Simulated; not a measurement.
The same ligand exchange along the group Mg, Zn, Cd.

Program: an electronic-structure code. Geometries: PBE0-D4/def2-TZVP. ΔE: electronic, gas phase. CBS: MP2 limit from def2 TZ/QZ plus the TZ coupled-cluster correction, frozen cores. This one scheme is used for every species. Functionals use def2-TZVPP. def2 core potentials past Kr. For Cd, Mg outer-core shells are correlated without core-valence functions, which leaves a few kJ/mol of doubt a bond. Scalar relativity is left out up to krypton. One conformer a species, not always the lowest.

| reaction | ωB97M-V (kcal/mol) | CCSD(T)/CBS(def2) (kcal/mol) |
| --- | --- | --- |
| `C[S][Mg][F]` + NH₃ → `C[S][Mg][NH2]` + H–F | 29.4 | 28.4 |
| `C[S][Zn][F]` + NH₃ → `C[S][Zn][NH2]` + H–F | 14.2 | 13.7 |
| `C[S][Cd][F]` + NH₃ → `C[S][Cd][NH2]` + H–F | 13.3 | 11.6 |

Largest T1 diagnostic: 0.015, for `C[S][Zn][F]`.

Wall-clock times of runs on species here: PBE0-D4/def2-TZVP vibrational analysis (8 runs), 1.2 s to 2.2 min each. They ran on 2 to 4 threads of various AMD EPYC and Arm Neoverse processors (where recorded). Some shared hosts; development build.
